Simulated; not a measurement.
Gas-phase electronic energies from the program, PBE0-D4/def2-TZVP geometries. CCSD(T)/CBS adds triple-zeta CCSD(T) − MP2 to the extrapolated MP2 energy (def2 sets, frozen cores). Functionals use def2-TZVPP. Elements past krypton have def2 core potentials. For I outer-core shells are correlated without core-valence functions, which leaves a few kJ/mol of doubt a bond.

Reaction (formal exchange of groups at a C–Si bond): `C[Si](F)(Cl)I` + `C1=CCCCC1` → `CC1=CCCCC1` + `F[SiH](Cl)I`

`C[Si](F)(Cl)I`:

```xyz
8

C     0.050    1.048    0.104
Si   -0.007   -0.790    0.042
F     1.014   -1.397    1.098
Cl   -1.857   -1.481    0.540
I     0.615   -1.643   -2.140
H    -0.216    1.391    1.107
H     1.055    1.400   -0.139
H    -0.655    1.473   -0.612
```

`C1=CCCCC1`:

Z-matrix (Å, degrees):
```
C
C 1 1.497
C 1 1.523 2 111.9
H 1 1.099 2 109.3 3 122.3
H 1 1.095 2 109.5 3 -122.7
C 2 1.329 1 123.4 3 -13.8
H 2 1.087 1 117.3 3 165.9
C 3 1.521 1 110.8 2 44.6
H 3 1.096 1 109.1 2 -75.4
H 3 1.093 1 110.3 2 167.6
C 6 1.497 2 123.4 1 -2.1
H 6 1.087 2 119.3 1 178.3
H 8 1.093 3 110.8 1 176.0
H 8 1.096 3 109.0 1 58.8
H 11 1.095 6 109.5 2 -136.4
H 11 1.099 6 109.3 2 108.6
```

`CC1=CCCCC1`:

Z-matrix (Å, degrees):
```
C
C 1 1.494
H 1 1.096 2 110.9
H 1 1.096 2 111.0 3 118.1
H 1 1.091 2 111.8 3 -120.8
C 2 1.332 1 122.3 3 122.7
C 2 1.502 1 116.0 3 -57.2
C 6 1.497 2 124.4 1 -178.1
H 6 1.088 2 118.7 1 1.5
C 7 1.521 2 113.0 1 -165.8
H 7 1.096 2 109.0 1 -42.8
H 7 1.099 2 108.8 1 71.5
C 8 1.522 6 112.1 2 13.8
H 8 1.095 6 109.5 2 136.5
H 8 1.099 6 109.4 2 -108.5
H 10 1.094 7 110.2 2 -168.2
H 10 1.096 7 109.2 2 74.8
H 13 1.096 8 109.3 6 75.5
H 13 1.094 8 110.3 6 -167.4
```

`F[SiH](Cl)I`:

```xyz
5

F    -0.094    0.247   -1.628
Si   -0.006    0.155   -0.049
Cl    1.943   -0.077    0.462
I    -1.318   -1.729    0.688
H    -0.525    1.405    0.527
```

Q: Is it downhill or uphill in electronic energy at CCSD(T)/CBS, and by how much? (Best estimate.)

A: The calculation gave: Uphill: ΔE = +11.1 kcal/mol.

Q: What do these levels give: ωB97X-V, ωB97M-V, PBE, r2SCAN, PBE0, MP2/def2-QZVPP? (An estimate is asked.)

A: The calculation gave: ωB97X-V 10.9, ωB97M-V 11.6, PBE 10.8, r2SCAN 11.6, PBE0 10.9, MP2/def2-QZVPP 11.0 kcal/mol.

Largest T1 diagnostic among the species: 0.010.

Wall-clock times of runs on species here (5 to 19 atoms): PBE0-D4/def2-TZVPP single point (4 runs), 2.5 to 14 s each on 2 to 4 threads, plus one NVIDIA H100 GPU for 2 of the runs; wB97X-V/def2-TZVPP single point (4 runs), 5.5 to 14 s each on 2 to 4 threads, plus one NVIDIA H100 GPU for 2 of the runs; PBE0-D4/def2-TZVP relaxation (4 runs), 20 to 31 s each on 2 to 4 threads, plus one NVIDIA H100 GPU for 2 of the runs; PBE0-D4/def2-TZVP vibrational analysis (3 runs), 96 s to 3.4 min each on 2 to 4 threads, plus one NVIDIA H100 GPU for one of the runs. They ran on AMD EPYC 7R13 or Intel Xeon Platinum 8488C (where recorded). Some hosts and some GPUs were shared, so the times are rough. The program was a development build.
